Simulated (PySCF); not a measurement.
Input for PySCF:
```python
from pyscf import gto, scf, dft

mol = gto.M(
    atom='''
Si   -1.19553190    0.13092631    0.11594985
P     1.14738417   -0.11087790   -0.17090010
H    -1.66185324   -0.91776619   -0.78486695
H    -1.54801828    3.18195257   -0.81616445
H    -1.30606733   -0.13546430    1.55078051
H     1.79188379   -1.32956783   -0.01463819
H     2.05847381    0.69524216    0.49666658
''',
    basis='sto-3g',
    charge=1,
    spin=1,
    verbose=4,
)

mf = dft.UKS(mol)
mf.xc = 'pbe0'
mf.kernel()
mo_i, mo_e, stable_i, stable_e = mf.stability(internal=True, external=False, return_status=True, nroots=6, tol=1e-6)
print('internally stable:', stable_i, ' externally stable:', stable_e)
if not stable_i:
    umf = mf.copy()
    umf.scf_summary = {}
    umf.kernel(umf.make_rdm1(mo_i, mf.mo_occ))
```

The questions below ask about the first SCF solution, before the stability analysis.

Question: Estimate the total energy that PBE0/STO-3G in PySCF returns for this input.

Answer: -625.8753 Eh

Question: Give the number of basis functions at the level PBE0/STO-3G.

Answer: 23

Question: What is the computed Mulliken (on the basis functions themselves) charges in atom order (PBE0/STO-3G)?

Answer: Si1 0.49, P2 0.40, H3 -0.04, H4 0.10, H5 -0.04, H6 0.04, H7 0.04

Question: What is the computed HOMO energy (PBE0/STO-3G)?

Answer: -9.31 eV

Question: Estimate the nuclear repulsion energy that PBE0/STO-3G returns for this input.

Answer: 83.8236 Eh

Question: What is the computed <S^2> (PBE0/STO-3G)?

Answer: 0.753

The first SCF solution, to which these values belong, is internally unstable and so not the lowest state. With one Si–H bond stretched far, following the instability leads to a lower, strongly spin-contaminated solution at -625.9405 Eh with <S^2> = 1.707.
